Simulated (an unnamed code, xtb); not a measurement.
One start relaxed at several levels (xtb for GFN2-xTB, else the unnamed code in def2-TZVPD with def2 ECPs; the unnamed code runs restricted): [InFCl3]−, start shape: square planar, trans Cl/Cl, Cl/F.

```xyz
5

In     0.0896    -0.0163    -0.0247
Cl    -0.0455     1.8675    -1.7538
Cl    -2.3419     0.4249     0.6459
Cl     0.2248    -1.9000     1.7044
F      2.0728    -0.3761    -0.5717
```
Charge -1, spin multiplicity 1.

The start has about C2v symmetry, which a relaxation tends to keep; saddle points are then followed down their imaginary modes, and whether a run stops on one can hang on numerical noise. Bonds are judged by distance (1.2 times the sum of covalent radii, 1.32 for bridging hydrogen, 1.5 where pieces are held stiffly; atoms across a flat four-ring of two O, N, S or halogen bridges, and doubly bridged s-block atoms, are not joined).

```json
[
 {"level": "GFN2-xTB", "first stationary point": "first-order saddle, 71i cm⁻¹", "lowering from it (kcal/mol)": "16.5", "final structure": "same bonds, tetrahedral", "point group": "C3v", "Cl–In bonds (Å)": "2.347", "F–In bonds (Å)": "2.038", "lowest mode (cm⁻¹)": "67", "rough cost (core-s, shared machine)": "-"},
 {"level": "PBE-D3(BJ)", "first stationary point": "first-order saddle, 79i cm⁻¹", "lowering from it (kcal/mol)": "23.3", "final structure": "same bonds, tetrahedral", "point group": "C3v", "Cl–In bonds (Å)": "2.400", "F–In bonds (Å)": "2.004", "lowest mode (cm⁻¹)": "79", "rough cost (core-s, shared machine)": "400"}
]
```
